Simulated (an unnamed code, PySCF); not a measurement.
Gas-phase reaction 4 R1 + R2 → 2 P1 + P2 + P3 + P4, each structure at its B3LYP-D3(BJ)/def2-TZVP stationary point, reached from a drawn start (curvature not checked).
P1, CH4 (SMILES C) (charge 0, multiplicity 1):
```
atom    x (Å)    y (Å)    z (Å)
----  -------  -------  -------
C      0.0000   0.0000   0.0000
H      0.6289   0.6289   0.6289
H     -0.6289  -0.6289   0.6289
H      0.6289  -0.6289  -0.6289
H     -0.6289   0.6289  -0.6289
```
R1, H2 (SMILES [H][H]) (charge 0, multiplicity 1):
```xyz
2

H      0.000     0.000     0.372
H      0.000     0.000    -0.372
```
P2: HCl (SMILES Cl), charge 0, multiplicity 1.
P3: HF (SMILES F), charge 0, multiplicity 1.
P4, SiH4 (SMILES [SiH4]) (charge 0, multiplicity 1, Z-matrix in Å and degrees):
```
Si
H 1 1.4803
H 1 1.4803 2 109.47
H 1 1.4803 2 109.47 3 120.00
H 1 1.4803 2 109.47 3 -120.00
```
R2, C2H6ClFSi (SMILES C[Si](C)(F)Cl) (charge 0, multiplicity 1):
```json
[
 {"atom": "Si", "x (Å)": "0.0642", "y (Å)": "-0.6330", "z (Å)": "0.0547"},
 {"atom": "F", "x (Å)": "0.1496", "y (Å)": "-1.7396", "z (Å)": "-1.1038"},
 {"atom": "C", "x (Å)": "-1.5890", "y (Å)": "0.1946", "z (Å)": "-0.0458"},
 {"atom": "C", "x (Å)": "1.5160", "y (Å)": "0.5039", "z (Å)": "-0.1124"},
 {"atom": "Cl", "x (Å)": "0.2039", "y (Å)": "-1.6490", "z (Å)": "1.8497"},
 {"atom": "H", "x (Å)": "-1.6980", "y (Å)": "0.9325", "z (Å)": "0.7510"},
 {"atom": "H", "x (Å)": "-1.7026", "y (Å)": "0.7047", "z (Å)": "-1.0049"},
 {"atom": "H", "x (Å)": "-2.3934", "y (Å)": "-0.5355", "z (Å)": "0.0533"},
 {"atom": "H", "x (Å)": "2.4521", "y (Å)": "-0.0529", "z (Å)": "-0.0506"},
 {"atom": "H", "x (Å)": "1.5112", "y (Å)": "1.2521", "z (Å)": "0.6822"},
 {"atom": "H", "x (Å)": "1.4860", "y (Å)": "1.0223", "z (Å)": "-1.0733"}
]
```

P less R. No zero-point or thermal terms.

Correlated levels freeze the cores. CBS: X⁻³ extrapolation of the correlation energy, Hartree–Fock from the larger set.

Codes used: unnamed code; PySCF for the D3/D4 terms. Each number belongs to the level named beside it.

The comparison value is 40.47 kcal/mol (MP2/CBS(cc-pV(T+d)Z, cc-pV(Q+d)Z) + ΔCCSD(T)/cc-pV(T+d)Z). It is a level with limits of its own, not the exact answer.

Question: Order these levels by how close they come to the comparison value for the reaction energy, closest first: PBE-D3(BJ)/def2-TZVPP, CAM-B3LYP/def2-TZVPP, B3LYP/def2-TZVPP, PBE-D4/def2-TZVPP, B2PLYP-D4/def2-TZVPP. Give each level's value less the comparison value.

Answer: PBE-D4/def2-TZVPP (-0.46 kcal/mol), B2PLYP-D4/def2-TZVPP (-0.83 kcal/mol), PBE-D3(BJ)/def2-TZVPP (-1.11 kcal/mol), CAM-B3LYP/def2-TZVPP (-5.97 kcal/mol), B3LYP/def2-TZVPP (-7.25 kcal/mol)
